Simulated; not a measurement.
Coupled-cluster diagnostics for Ti(OiPr)2Cl2 (C6H14Cl2O2Ti).

Geometry of the singlet (PBE-D4/def2-SVP):

Cartesian coordinates in Å:
```
Ti -0.321 -1.541 0.301
O 0.634 -0.947 -1.051
C 0.705 -0.255 -2.293
C -0.356 0.846 -2.331
C 0.559 -1.271 -3.425
H 1.719 0.208 -2.337
H -1.371 0.401 -2.265
H -0.286 1.422 -3.275
H -0.227 1.550 -1.484
H 1.347 -2.047 -3.356
H -0.429 -1.771 -3.359
H 0.642 -0.772 -4.411
O -0.868 -0.178 1.268
C -0.573 0.884 2.169
C 0.832 1.421 1.891
C -0.751 0.374 3.598
H -1.321 1.686 1.964
H 1.587 0.625 2.069
H 1.061 2.277 2.556
H 0.926 1.762 0.840
H -1.781 -0.003 3.752
H -0.043 -0.457 3.794
H -0.562 1.185 4.329
Cl 0.960 -2.804 1.615
Cl -2.087 -2.594 -0.560
```

Correlated methods freeze 23 core orbitals; core or outer-core shells of Ti are correlated, in sets that lack core-valence functions.

(1) Estimate the CCSD(T) correlation energy, the shares of MP2 and (T), T1 and the reference's ⟨S²⟩ for: charge 0, singlet, own geometry in def2-SVP; and the rough time on 2 threads of AMD EPYC 7R13 on a shared host and a share (18 GiB) of an NVIDIA H100 80GB HBM3.

## Answers

(1) 
| state | basis | correlation (eV) | MP2 share (%) | (T) share (%) | T1 | ⟨S²⟩ (pure) | wall time |
| --- | --- | --- | --- | --- | --- | --- | --- |
| charge 0, singlet, own geometry | def2-SVP | -54.255 | 91.7 | 3.8 | 0.018 | 0.00 (0.00) | 11 s |
Customary marks for T1 are 0.02 (closed shells), 0.045 (open shells) and about 0.05 (3d metals). T1 stays under 0.02 throughout.
